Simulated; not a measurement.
Reaction (substitution at a C–In bond): `C[CH2][In]([OH])[SH]` + `OC(O)F` → `CCOC(O)F` + `[OH][InH][SH]`

Computed with an electronic-structure code on PBE0-D4/def2-TZVP structures; ΔE is electronic, products minus reactants. CCSD(T)/CBS adds triple-zeta CCSD(T) − MP2 to the extrapolated MP2 energy (def2 sets, frozen cores). DFT in def2-TZVPP. B3LYP here is the variant with VWN-RPA as its local correlation; programs differ in this. Elements past krypton have def2 core potentials. For In outer-core shells are correlated without core-valence functions, which leaves a few kJ/mol of doubt a bond. One conformer a species, not always the lowest.

| level | ΔE (kcal/mol) | difference from CCSD(T)/CBS |
| --- | --- | --- |
| PBE-D4 | 11.7 | -1.8 |
| r2SCAN-D4 | 10.9 | -2.6 |
| PBE0-D4 | 11.4 | -2.1 |
| B3LYP-D4 | 10.7 | -2.8 |
| ωB97X-V | 9.4 | -4.1 |
| ωB97M-V | 10.5 | -3.0 |
| B2PLYP | 11.9 | -1.6 |
| PBE | 11.8 | -1.7 |
| r2SCAN | 10.9 | -2.6 |
| PBE0 | 11.4 | -2.1 |
| B3LYP | 10.8 | -2.7 |
| HF/def2-TZVPP | 7.6 | -5.9 |
| MP2/def2-TZVPP | 15.0 | 1.5 |
| SCS-MP2/def2-TZVPP | 13.3 | -0.2 |
| CCSD/def2-TZVPP | 11.9 | -1.6 |
| CCSD(T)/def2-TZVPP | 12.3 | -1.2 |
| HF/def2-QZVPP | 7.6 | -5.9 |
| MP2/def2-QZVPP | 15.7 | 2.2 |
| SCS-MP2/def2-QZVPP | 13.9 | 0.4 |
| HF/CBS(def2) | 7.6 | -5.9 |
| MP2/CBS(def2) | 16.2 | 2.7 |
| CCSD/CBS(def2) | 13.1 | -0.4 |
| CCSD(T)/CBS | 13.5 | 0 |

Largest T1 diagnostic among the species: 0.016.

In def2-TZVPP, CCSD(T) changes the Hartree–Fock value by +4.6 kcal/mol (the triples alone add +0.4 kcal/mol) and MP2 changes it by +7.3 kcal/mol.

CCSD(T)/CBS has its own doubt, a few kJ/mol and more with outer-core shells, so smaller differences from it don't rank the levels.

Wall-clock times of runs on species here (6 to 13 atoms): PBE-D4/def2-TZVPP single point (4 runs), 1.5 to 5.5 s each on 2 threads, plus one NVIDIA H100 GPU for 2 of the runs; CCSD(T)/def2-QZVPP single point, 3.9 s on one NVIDIA H100 GPU, with 2 threads; MP2/def2-QZVPP single point (3 runs), 2.7 to 12 s each on 2 threads, plus one NVIDIA H100 GPU for 2 of the runs; PBE0-D4/def2-TZVP vibrational analysis, 60 s on 2 threads. They ran on AMD EPYC 7R13 or Arm Neoverse V1. The hosts and some GPUs were shared with other jobs. The program was a development build.
